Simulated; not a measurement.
**A rate constant, worked out**

An elementary step of C₂H₁₀BN, singlet (CH₅B ([BH2][CH3]) + CH₅N ([CH3][NH2]) → CH₆BN ([BH2][NH][CH3]) + CH₄; B–C, H–N broken or loosened, B–N, C–H formed or tightened). The start structure is the complex of the reactants, bound by 1.34 eV, and the electronic barrier above it is 1.987 eV by CCSD(T) at an estimated basis limit (MP2 extrapolated from triple and quadruple zeta, plus CCSD(T) − MP2 in triple zeta). Program: an electronic-structure code. Basis: def2-TZVPP and def2-QZVPP. Cores are frozen in the correlated methods. Extrapolation: Hartree–Fock as exp(−7.88 √X), correlation as X^−2.97. Harmonic wavenumbers at PBE0-D4/def2-TZVP, in cm⁻¹:

Start: 104, 189, 235, 272, 369, 628, 650, 697, 838, 918, 940, 1046, 1054, 1068, 1139, 1187, 1200, 1284, 1324, 1352, 1446, 1466, 1476, 1494, 1502, 1647, 2413, 2434, 3002, 3060, 3071, 3096, 3156, 3180, 3494, 3564.

Saddle: 1389i, 93, 175, 187, 321, 489, 597, 615, 661, 802, 833, 947, 993, 1094, 1134, 1140, 1172, 1182, 1241, 1282, 1399, 1459, 1461, 1486, 1504, 1511, 1976, 2530, 2603, 3010, 3047, 3080, 3114, 3134, 3152, 3621.

Q: Work out the transition-state-theory rate constant at 900 K from these numbers alone (harmonic vibrations; rotation, path degeneracy and anharmonicity left out), and the Wigner tunnelling factor. Use 1 cm⁻¹ = 1.2398 × 10⁻⁴ eV and k_B = 8.617 × 10⁻⁵ eV/K.

A: Zero-point energies, half the sums: start 55995/2 cm⁻¹ = 3.4712 eV; saddle, real modes only, 53045/2 cm⁻¹ = 3.2884 eV.
Barrier with zero-point energy: 1.987 + 3.2884 − 3.4712 = 1.8042 eV.
k_BT = 0.07756 eV, so the barrier is 23.26 k_BT.
Vibrational partition functions from the zero-point level, ln q = −Σ ln(1 − exp(−hν/k_BT)): start 10.502, saddle 10.646.
k = (k_BT/h) exp(ln q‡ − ln q) exp(−E0/k_BT), with log₁₀(k_BT/h in s⁻¹) = 13.27: log₁₀ k = 13.27 + (0.144 − 23.26)/2.3026 = 3.23, so k ≈ 2 × 10^(3) s⁻¹.
Wigner factor: 1 + (hν‡/k_BT)²/24 = 1 + (2.22)²/24 = 1.21. A change of 1 kcal/mol (0.043 eV) in the barrier would change k by a factor of 1.7 at this temperature.

T1 diagnostic: at most 0.012.

The step is the kind of exchange with an N–H group that builds nitride films in atomic layer and chemical vapour deposition.

Labels in which every atom is bracketed show which atoms are joined, not bond orders.

For scale, one of the runs: CCSD(T)/def2-TZVPP, 264 basis functions, launched by `dft run in.yaml --threads 4 --pin off --events-out ev --progress --plain --max-ram 9574MiB`. Time: 2.9 min of wall clock on 4 CPU threads of an Intel Xeon; the host was shared. Peak host memory: 6.8 GiB.
